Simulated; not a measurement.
Reactions of `[SH][GaH][BH][SeH]`.

Program: an electronic-structure code. Geometries: PBE0-D4/def2-TZVP. ΔE: electronic, gas phase. CCSD(T)/CBS adds triple-zeta CCSD(T) − MP2 to the extrapolated MP2 energy (def2 sets, frozen cores). This one scheme is used for every species, atoms too. For atomizations the MP2-based limit and the directly extrapolated one differ by several kJ/mol either way, and by 10 to 25 for some Ge, Se and Sn compounds, so smaller differences from it don't rank the levels. DFT in def2-TZVPP. Open shells (•) are unrestricted, without spin–orbit coupling. Spin–orbit coupling would lower the free atoms: a little for B, S; clearly for Ga, Se. Bonds to Ga, Se are less sure, by a few kJ/mol each and by 10 to 20 or more in all where they break to atoms, as the def2 sets lack core-valence functions. Scalar relativity is left out up to krypton. One conformer a species, not always the lowest.

| reaction | ωB97X-V (kcal/mol) | r2SCAN-D4 (kcal/mol) | B2PLYP (kcal/mol) | CCSD(T)/CBS(def2) (kcal/mol) |
| --- | --- | --- | --- | --- |
| `[SH][GaH][BH][SeH]` + `C=N` → `C=NB[SeH]` + `[SH][GaH2]` | -21.4 | -23.4 | -22.4 | -18.8 |
| `[SH][GaH][BH][SeH]` + HCl → `[SH][GaH][Cl]` + `B[SeH]` | -30.9 | -30.2 | -31.3 | -29.0 |
| `[SH][GaH][BH][SeH]` + H–F → `FB[SeH]` + `[SH][GaH2]` | -32.5 | -32.0 | -32.6 | -28.2 |
| `[SH][GaH][BH][SeH]` + HCl → `ClB[SeH]` + `[SH][GaH2]` | -21.0 | -21.0 | -21.1 | -18.9 |
| `[SH][GaH][BH][SeH]` + `N[SiH3]` → `[SiH3]NB[SeH]` + `[SH][GaH2]` | -28.6 | -27.7 | -28.4 | -26.8 |
| `[SH][GaH][BH][SeH]` → B• + Ga• + 4 H• + S• + Se• | 539.4 | 543.4 | 526.1 | 537.5 |
| `[SH][GaH][BH][SeH]` + CH₃OH → `C[O][GaH][SH]` + `B[SeH]` | -15.8 | -15.2 | -16.4 | -14.4 |
| `[SH][GaH][BH][SeH]` + CH₃NH₂ → `C[NH][GaH][SH]` + `B[SeH]` | -11.5 | -10.6 | -11.9 | -11.2 |
| `[SH][GaH][BH][SeH]` + H–F → `[F][GaH][SH]` + `B[SeH]` | -24.9 | -23.8 | -25.2 | -20.7 |
| `[SH][GaH][BH][SeH]` + `C=C` → `C=CB[SeH]` + `[SH][GaH2]` | -7.0 | -7.2 | -7.1 | -5.3 |

Largest T1 diagnostic: 0.014, for `[SH][GaH][BH][SeH]`.

Wall-clock times of runs on species here (2 to 10 atoms): PBE0-D4/def2-TZVPP single point (19 runs), 0.15 to 5.5 s each on 2 to 4 threads; wB97X-V/def2-TZVPP single point (19 runs), 0.4 to 11 s each on 2 to 4 threads; CCSD(T)/def2-TZVPP single point (19 runs), 0.25 s to 2.8 min each on 2 to 4 threads, plus one NVIDIA H100 GPU for one of the runs; PBE0-D4/def2-TZVP vibrational analysis (18 runs), 1.2 s to 2.7 min each on 2 to 4 threads. They ran on various AMD EPYC, Arm Neoverse and Intel Xeon processors (where recorded). Some hosts and some GPUs were shared, so the times are rough. The program was a development build.
